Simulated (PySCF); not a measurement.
Record of a relaxation.

C₃H₈N₂Si.
Atom-mapped SMILES: `[CH2:1]=[CH:2]/[CH:3]=[N:4]/[SiH2:5][NH2:6]` (hydrogens: H7, H8 on C1; H9 on C2; H10 on C3; H11, H12 on Si5; H13, H14 on N6)

Method: PBE0-D3(BJ)/def2-SVP geometry optimisation, gas phase (PySCF 2.14.0); density fitting, grid level 1; the optimiser is geomeTRIC in internal coordinates, started from a GFN2-xTB structure with every atom displaced at random (about 0.01 Å). 8 of its 16 geometries are shown. The frame can shift and turn from step to step; on so coarse a grid that alone can change the energy by a few meV, and forces under 0.02 eV/Å are noise.

Step 0: E = -14081.1120 eV, largest atomic force 3.461 eV/Å
```
atom  x, y, z in Å  |  force x, y, z in eV/Å
C1     -2.423    0.858   -0.311   -0.991   1.848  -1.446
C2     -2.222   -0.076    0.579   -0.005  -1.055   1.115
C3     -0.915   -0.647    0.800    2.803   0.120  -0.428
N4      0.160   -0.238    0.197   -3.334  -0.417   0.829
Si5     1.774   -0.731    0.209    0.896   0.878   0.660
N6      2.591    0.753    0.586   -0.980   0.153  -0.177
H7     -3.413    1.300   -0.477    0.034  -0.098   0.069
H8     -1.617    1.270   -0.917    0.255  -0.156  -0.026
H9     -3.019   -0.465    1.209   -0.282  -0.045   0.026
H10    -0.869   -1.456    1.563   -0.038   0.000  -0.131
H11     2.217   -1.683    1.245    0.066  -0.523   0.208
H12     1.972   -1.279   -1.123    0.267  -0.484  -0.774
H13     2.177    1.611    0.209    0.205  -0.395   0.067
H14     3.580    0.766    0.505    1.105   0.175   0.008
```

Step 2: E = -14081.3081 eV, largest atomic force 0.720 eV/Å
```
atom  x, y, z in Å  |  force x, y, z in eV/Å
C1     -2.686    0.841   -0.260    0.223  -0.006  -0.024
C2     -2.255   -0.100    0.588    0.173   0.208  -0.172
C3     -0.849   -0.546    0.706    0.158  -0.535   0.447
N4      0.177   -0.092    0.115   -0.478   0.444  -0.305
Si5     1.822   -0.650    0.228    0.028  -0.050  -0.033
N6      2.766    0.758    0.563   -0.030   0.040  -0.059
H7     -3.737    1.135   -0.309    0.009   0.006  -0.019
H8     -1.970    1.333   -0.925   -0.019   0.042  -0.043
H9     -2.970   -0.595    1.252    0.066  -0.063   0.029
H10    -0.743   -1.389    1.422   -0.079  -0.088   0.093
H11     2.060   -1.661    1.313   -0.018   0.011   0.013
H12     2.111   -1.332   -1.080   -0.029   0.017   0.014
H13     2.489    1.599    0.065    0.014  -0.004   0.005
H14     3.778    0.688    0.593   -0.018  -0.022   0.053
```

Step 4: E = -14081.3503 eV, largest atomic force 0.233 eV/Å
```
atom  x, y, z in Å  |  force x, y, z in eV/Å
C1     -2.549    0.840   -0.252   -0.207   0.039   0.016
C2     -2.253   -0.125    0.625    0.136   0.109  -0.138
C3     -0.871   -0.618    0.767    0.041  -0.166   0.158
N4      0.114   -0.123    0.139   -0.038   0.033  -0.027
Si5     1.776   -0.639    0.204    0.028  -0.029   0.022
N6      2.686    0.793    0.529   -0.018   0.007  -0.059
H7     -3.567    1.217   -0.372   -0.012   0.013  -0.008
H8     -1.755    1.268   -0.871    0.000  -0.017   0.019
H9     -3.021   -0.582    1.258    0.032   0.014  -0.028
H10    -0.760   -1.468    1.475    0.027  -0.003   0.008
H11     2.062   -1.644    1.282    0.004   0.000  -0.002
H12     2.048   -1.308   -1.113   -0.006   0.010  -0.005
H13     2.384    1.631    0.042    0.017  -0.003  -0.001
H14     3.699    0.749    0.559   -0.003  -0.007   0.045
```

Step 6: E = -14081.3571 eV, largest atomic force 0.050 eV/Å
```
atom  x, y, z in Å  |  force x, y, z in eV/Å
C1     -2.588    0.846   -0.251    0.004  -0.006   0.014
C2     -2.241   -0.114    0.613    0.004  -0.023   0.018
C3     -0.858   -0.605    0.756    0.009   0.011   0.002
N4      0.124   -0.116    0.118   -0.033   0.010  -0.025
Si5     1.783   -0.644    0.200    0.025  -0.003   0.030
N6      2.702    0.781    0.528   -0.017  -0.001  -0.047
H7     -3.620    1.191   -0.339    0.006   0.013  -0.014
H8     -1.824    1.301   -0.890   -0.004  -0.004   0.004
H9     -2.994   -0.583    1.256   -0.005   0.000  -0.003
H10    -0.742   -1.447    1.474   -0.002   0.005   0.002
H11     2.048   -1.642    1.290    0.008  -0.004  -0.005
H12     2.063   -1.324   -1.109   -0.009   0.008  -0.007
H13     2.427    1.620    0.025    0.018  -0.003  -0.005
H14     3.712    0.726    0.601   -0.004  -0.004   0.036
```

Step 9: E = -14081.3639 eV, largest atomic force 0.096 eV/Å
```
atom  x, y, z in Å  |  force x, y, z in eV/Å
C1     -2.616    0.843   -0.225   -0.008   0.002  -0.003
C2     -2.243   -0.112    0.633    0.018   0.024  -0.025
C3     -0.847   -0.576    0.744   -0.011   0.016  -0.006
N4      0.105   -0.102    0.049    0.034  -0.071   0.054
Si5     1.766   -0.641    0.157   -0.046   0.025  -0.022
N6      2.713    0.761    0.487   -0.009   0.020   0.004
H7     -3.653    1.181   -0.299   -0.004  -0.004   0.004
H8     -1.867    1.304   -0.876    0.003   0.001  -0.003
H9     -2.974   -0.590    1.293    0.006   0.000   0.004
H10    -0.692   -1.383    1.494    0.002  -0.009   0.002
H11     2.002   -1.622    1.269    0.015   0.002  -0.001
H12     2.050   -1.339   -1.140   -0.009   0.007  -0.002
H13     2.566    1.591   -0.078    0.015  -0.002  -0.015
H14     3.683    0.674    0.763   -0.006  -0.011   0.010
```

Step 11: E = -14081.3684 eV, largest atomic force 0.099 eV/Å
```
atom  x, y, z in Å  |  force x, y, z in eV/Å
C1     -2.630    0.852   -0.202    0.034  -0.012  -0.012
C2     -2.246   -0.095    0.661   -0.038  -0.009   0.027
C3     -0.852   -0.568    0.761   -0.016   0.048  -0.068
N4      0.083   -0.132    0.021    0.048  -0.038   0.078
Si5     1.752   -0.644    0.109   -0.022  -0.006  -0.025
N6      2.722    0.743    0.427    0.006   0.024  -0.008
H7     -3.666    1.194   -0.263   -0.001  -0.007   0.009
H8     -1.889    1.302   -0.869   -0.001   0.004  -0.005
H9     -2.970   -0.559    1.338   -0.002   0.002   0.009
H10    -0.684   -1.342    1.543   -0.001  -0.001  -0.006
H11     2.029   -1.610    1.225   -0.005   0.001   0.006
H12     2.014   -1.335   -1.195    0.003   0.010   0.002
H13     2.729    1.536   -0.204   -0.001  -0.007  -0.008
H14     3.601    0.649    0.920   -0.004  -0.007   0.003
```

Step 13: E = -14081.3695 eV, largest atomic force 0.027 eV/Å
```
atom  x, y, z in Å  |  force x, y, z in eV/Å
C1     -2.626    0.855   -0.197   -0.002  -0.004  -0.003
C2     -2.251   -0.090    0.672   -0.001  -0.001   0.002
C3     -0.861   -0.574    0.773    0.001  -0.012  -0.001
N4      0.082   -0.141    0.043   -0.002   0.026   0.005
Si5     1.751   -0.643    0.104    0.006  -0.006  -0.001
N6      2.727    0.743    0.406   -0.001  -0.007   0.001
H7     -3.659    1.205   -0.259    0.001   0.001   0.000
H8     -1.881    1.294   -0.868   -0.001  -0.001   0.000
H9     -2.979   -0.544    1.353    0.001   0.004   0.003
H10    -0.703   -1.356    1.549   -0.001  -0.002  -0.003
H11     2.050   -1.609    1.215    0.002   0.002   0.000
H12     1.997   -1.324   -1.208   -0.002  -0.005   0.000
H13     2.759    1.520   -0.242    0.000  -0.001  -0.003
H14     3.588    0.653    0.931   -0.001   0.005   0.000
```

Step 15: E = -14081.3698 eV, largest atomic force 0.023 eV/Å
```
atom  x, y, z in Å  |  force x, y, z in eV/Å
C1     -2.629    0.853   -0.194   -0.008   0.001   0.001
C2     -2.253   -0.089    0.678    0.010   0.002  -0.007
C3     -0.863   -0.574    0.775    0.003  -0.015   0.015
N4      0.084   -0.129    0.058   -0.012   0.016  -0.011
Si5     1.751   -0.639    0.106    0.006   0.000   0.007
N6      2.735    0.743    0.397    0.001  -0.007  -0.006
H7     -3.661    1.204   -0.254    0.000   0.001  -0.002
H8     -1.885    1.289   -0.869    0.000  -0.002   0.000
H9     -2.980   -0.541    1.361    0.001   0.001   0.000
H10    -0.709   -1.370    1.538    0.000  -0.001   0.001
H11     2.054   -1.604    1.217    0.001   0.001  -0.001
H12     1.982   -1.323   -1.207    0.000  -0.002   0.000
H13     2.771    1.515   -0.258    0.000   0.003   0.002
H14     3.595    0.654    0.923    0.000   0.001   0.001
```

Task: Summarise the path.

Result: The energy falls by 5.94 kcal/mol from step 0 to step 15; nine tenths of that is first reached at step 3. It rises by more than 0.2 meV at step 2. The largest force goes from 3.461 to 0.023 eV/Å. Among the bonds N4–Si5 changes most, from 1.687 to 1.744 Å; the atoms move by 0.287 Å rms after alignment.

Task: Follow the three bonds and two angles with the largest change from start to end.

Result: 
```tsv
step	E above end (kcal/mol)	largest force (eV/Å)	N4–Si5 (Å)	Si5–H12 (Å)	C2–C3 (Å)	C3–N4–Si5 (°)	N4–Si5–N6 (°)
0	5.94	3.461	1.687	1.453	1.443	134.1	101.6
1	0.72	0.318	1.743	1.506	1.479	129.2	106.2
2	1.42	0.720	1.741	1.503	1.479	128.3	105.5
3	0.49	0.258	1.741	1.502	1.476	128.0	105.4
4	0.45	0.233	1.742	1.501	1.474	127.4	105.3
5	0.35	0.161	1.742	1.501	1.475	126.8	105.2
6	0.29	0.050	1.743	1.501	1.475	126.6	105.4
7	0.25	0.053	1.745	1.501	1.475	126.0	105.5
8	0.18	0.086	1.748	1.501	1.475	124.6	106.0
9	0.14	0.096	1.749	1.500	1.475	124.2	106.4
10	0.08	0.128	1.749	1.500	1.475	124.2	107.2
11	0.03	0.099	1.748	1.499	1.475	125.0	108.1
12	0.01	0.045	1.746	1.498	1.475	125.9	108.4
13	0.01	0.027	1.745	1.498	1.475	126.4	108.4
14	0.00	0.031	1.744	1.498	1.476	126.5	108.4
15	0.00	0.023	1.744	1.498	1.476	126.5	108.4
```

The cost below is that of the whole optimisation. Hardware: an Arm Neoverse V1 with one thread, no GPU, shared host. Cost: 91 s, 0.53 GiB resident at most.
